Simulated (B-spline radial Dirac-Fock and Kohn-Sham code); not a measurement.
Atomic SCF run for Rn⁵⁺

ΔSCF core binding energies without Breit or QED terms, calculated with a radial finite-basis atomic code. Keys: rel is the Hamiltonian (dirac, or spin-free x2c and nr, where L3 and M5 stand for the whole 2p and 3d shells), method is hf or an exchange,correlation pair (spin-unpolarised, also for the hole states), nuc the nuclear model, radius_factor scales its radius, rmax is the box in bohr, h the logarithmic mesh step, order the B-spline order, points the quadrature points per cell, c_factor scales the speed of light, and damp, ndamp, maxit and tol steer the iteration. The run stops when the commutator error falls below 10·tol·max(1, Z/10), or the numerical noise floor, and the energy has settled to about 1e-8 Ha; the virial ratio is −V/T.

Input (task.json):

```json
{"items": [{"Z": 86, "q": 5, "cfg": [[1, 0, 2], [2, 0, 2], [2, 1, 6], [3, 0, 2], [3, 1, 6], [3, 2, 10], [4, 0, 2], [4, 1, 6], [4, 2, 10], [4, 3, 14], [5, 0, 2], [5, 1, 6], [5, 2, 10], [6, 0, 2], [6, 1, 1]], "A": 222, "rrms": 5.6915, "do": "settings", "holes": ["K", "L3", "M5"],
  "settings": [{"rel": "dirac", "method": "hf", "nuc": "fermi", "radius_factor": 1.0, "rmax": 45.0, "h": 0.3, "order": 8, "points": 10, "c_factor": 0.2261, "maxit": 81, "damp": 0.5, "ndamp": 3, "tol": 1e-08}]}]}
```

Command: `python xray2_run.py task.json out`

Ground-state iterations:

```
iter   energy (Ha)        error
   1   -23637.49899284  3.57e+01
   2   -31805.04211309  2.04e+01
   3   -32574.74325813  1.12e+01
   4   -32591.48723570  4.99e+00
   5   -32595.38649384  4.71e-01
   6   -32595.50945847  8.83e-02
   7   -32595.53064719  6.94e-02
   8   -32595.57111295  8.03e-03
   9   -32595.57158979  8.18e-04
  10   -32595.57159560  6.65e-05
  11   -32595.57159568  7.83e-06
  12   -32595.57159568  4.97e-07
```

The ground state converged in 12 iterations, with total energy -32595.57160 Ha, virial ratio 1.16840 and highest orbital energy -43.75 eV. ΔSCF binding energies: K (1s) 17503.4 eV, L3 (2p3/2) 16620.9 eV, M5 (3d5/2) 2520.1 eV.

Q: One setting is unsound. Which, and why?

A: c_factor makes c so small that Zα exceeds 1, so any numbers that come out have no meaning. With the default settings (Dirac Hartree-Fock): The ground state converged in 10 iterations, with total energy -23596.40838 Ha, virial ratio 1.84454 and highest orbital energy -58.79 eV. ΔSCF binding energies: K (1s) 99041.0 eV, L3 (2p3/2) 14724.2 eV, M5 (3d5/2) 2957.3 eV.
